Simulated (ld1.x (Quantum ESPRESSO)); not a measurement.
# tungsten (W) TM: all-electron and pseudo phase curves

W, norm-conserving Troullier–Martins (Kleinman–Bylander form), made with ld1.x (Quantum ESPRESSO) 7.5 (PW91, scalar-relativistic). Core [Kr] 4d10 4f14, reference 5s2 5p6 5d4 6s0.5 6p0 (charge +1.5). Waves: 5p (bound): rc 1.60 bohr; 5d (bound): rc 1.45 bohr; 5s (bound): rc 1.30 bohr. Local part: the s channel. Core correction: a·sin(br)/r model core inside 1.15 bohr.

Occupied shells without a wave of their own: 6s. They enter only through the test configuration that unscreens the potential, and ld1.x also counts them in the model core charge.

The phase is arctan(r·u′/u) with u = r·R(r), unwrapped; energies in Ry, scanned from -9 to 5 Ry. A pole is an energy at which the radial function vanishes at the test radius. The pseudo phase is shifted by a multiple of π to meet the all-electron one at the reference energy, and phase errors are pseudo minus all-electron; the curves can meet again beyond the range given. Levels narrower than the energy grid can be missing from the lists of poles.

| channel | radius (bohr) | reference energy (Ry) | poles, all-electron | poles, pseudo | unbroken range about the reference energy with phases within 0.05 rad | phase error 1 Ry above the reference energy (rad) |
| --- | --- | --- | --- | --- | --- | --- |
| s | 1.76 | -6.68 | -5.90 | -5.90 | below -0.4 | -0.001 |
| p | 1.76 | -4.04 | -2.53 | -2.55 | below 2.7 | -0.001 |
| d | 1.76 | -1.16 | 2.28 | 2.24 | the whole range | -0.001 |

The potential misses its own reference levels by up to 0.3 eV. ld1.x takes every shell without a wave as core, so the model core holds the 6s electrons as well and exchange and correlation see them twice. This cancels in the reference configuration, but the file is broken for other ones, and its errors say nothing about a proper core correction.

Phases in the d channel:

```json
{"E (Ry)": "-9.00", "all-electron": "1.354", "pseudo": "1.354"}
{"E (Ry)": "-8.76", "all-electron": "1.350", "pseudo": "1.350"}
{"E (Ry)": "-8.52", "all-electron": "1.346", "pseudo": "1.346"}
{"E (Ry)": "-8.28", "all-electron": "1.342", "pseudo": "1.341"}
{"E (Ry)": "-8.04", "all-electron": "1.337", "pseudo": "1.337"}
{"E (Ry)": "-7.80", "all-electron": "1.332", "pseudo": "1.331"}
{"E (Ry)": "-7.56", "all-electron": "1.327", "pseudo": "1.326"}
{"E (Ry)": "-7.32", "all-electron": "1.321", "pseudo": "1.320"}
{"E (Ry)": "-7.08", "all-electron": "1.315", "pseudo": "1.314"}
{"E (Ry)": "-6.84", "all-electron": "1.308", "pseudo": "1.307"}
{"E (Ry)": "-6.60", "all-electron": "1.301", "pseudo": "1.300"}
{"E (Ry)": "-6.36", "all-electron": "1.293", "pseudo": "1.292"}
{"E (Ry)": "-6.12", "all-electron": "1.284", "pseudo": "1.284"}
{"E (Ry)": "-5.88", "all-electron": "1.275", "pseudo": "1.274"}
{"E (Ry)": "-5.64", "all-electron": "1.265", "pseudo": "1.264"}
{"E (Ry)": "-5.40", "all-electron": "1.254", "pseudo": "1.253"}
{"E (Ry)": "-5.16", "all-electron": "1.241", "pseudo": "1.240"}
{"E (Ry)": "-4.92", "all-electron": "1.227", "pseudo": "1.226"}
{"E (Ry)": "-4.68", "all-electron": "1.211", "pseudo": "1.210"}
{"E (Ry)": "-4.44", "all-electron": "1.193", "pseudo": "1.192"}
{"E (Ry)": "-4.20", "all-electron": "1.172", "pseudo": "1.171"}
{"E (Ry)": "-3.96", "all-electron": "1.147", "pseudo": "1.147"}
{"E (Ry)": "-3.72", "all-electron": "1.119", "pseudo": "1.118"}
{"E (Ry)": "-3.48", "all-electron": "1.085", "pseudo": "1.083"}
{"E (Ry)": "-3.24", "all-electron": "1.043", "pseudo": "1.042"}
{"E (Ry)": "-3.00", "all-electron": "0.991", "pseudo": "0.990"}
{"E (Ry)": "-2.76", "all-electron": "0.924", "pseudo": "0.923"}
{"E (Ry)": "-2.52", "all-electron": "0.838", "pseudo": "0.837"}
{"E (Ry)": "-2.28", "all-electron": "0.723", "pseudo": "0.722"}
{"E (Ry)": "-2.04", "all-electron": "0.565", "pseudo": "0.564"}
{"E (Ry)": "-1.80", "all-electron": "0.350", "pseudo": "0.350"}
{"E (Ry)": "-1.56", "all-electron": "0.071", "pseudo": "0.071"}
{"E (Ry)": "-1.32", "all-electron": "-0.248", "pseudo": "-0.248"}
{"E (Ry)": "-1.08", "all-electron": "-0.550", "pseudo": "-0.550"}
{"E (Ry)": "-0.84", "all-electron": "-0.795", "pseudo": "-0.795"}
{"E (Ry)": "-0.60", "all-electron": "-0.977", "pseudo": "-0.977"}
{"E (Ry)": "-0.36", "all-electron": "-1.109", "pseudo": "-1.110"}
{"E (Ry)": "-0.12", "all-electron": "-1.208", "pseudo": "-1.209"}
{"E (Ry)": "0.12", "all-electron": "-1.283", "pseudo": "-1.284"}
{"E (Ry)": "0.36", "all-electron": "-1.342", "pseudo": "-1.343"}
{"E (Ry)": "0.60", "all-electron": "-1.389", "pseudo": "-1.390"}
{"E (Ry)": "0.84", "all-electron": "-1.428", "pseudo": "-1.429"}
{"E (Ry)": "1.08", "all-electron": "-1.460", "pseudo": "-1.462"}
{"E (Ry)": "1.32", "all-electron": "-1.488", "pseudo": "-1.490"}
{"E (Ry)": "1.56", "all-electron": "-1.513", "pseudo": "-1.515"}
{"E (Ry)": "1.80", "all-electron": "-1.534", "pseudo": "-1.536"}
{"E (Ry)": "2.04", "all-electron": "-1.554", "pseudo": "-1.556"}
{"E (Ry)": "2.28", "all-electron": "-1.571", "pseudo": "-1.574"}
{"E (Ry)": "2.52", "all-electron": "-1.587", "pseudo": "-1.590"}
{"E (Ry)": "2.76", "all-electron": "-1.602", "pseudo": "-1.605"}
{"E (Ry)": "3.00", "all-electron": "-1.617", "pseudo": "-1.620"}
{"E (Ry)": "3.24", "all-electron": "-1.630", "pseudo": "-1.634"}
{"E (Ry)": "3.48", "all-electron": "-1.643", "pseudo": "-1.647"}
{"E (Ry)": "3.72", "all-electron": "-1.656", "pseudo": "-1.661"}
{"E (Ry)": "3.96", "all-electron": "-1.669", "pseudo": "-1.674"}
{"E (Ry)": "4.20", "all-electron": "-1.681", "pseudo": "-1.687"}
{"E (Ry)": "4.44", "all-electron": "-1.694", "pseudo": "-1.700"}
{"E (Ry)": "4.68", "all-electron": "-1.706", "pseudo": "-1.713"}
{"E (Ry)": "4.92", "all-electron": "-1.719", "pseudo": "-1.727"}
```

Timing: the run behind this took 2.9 s of wall time on one thread (processor not recorded).
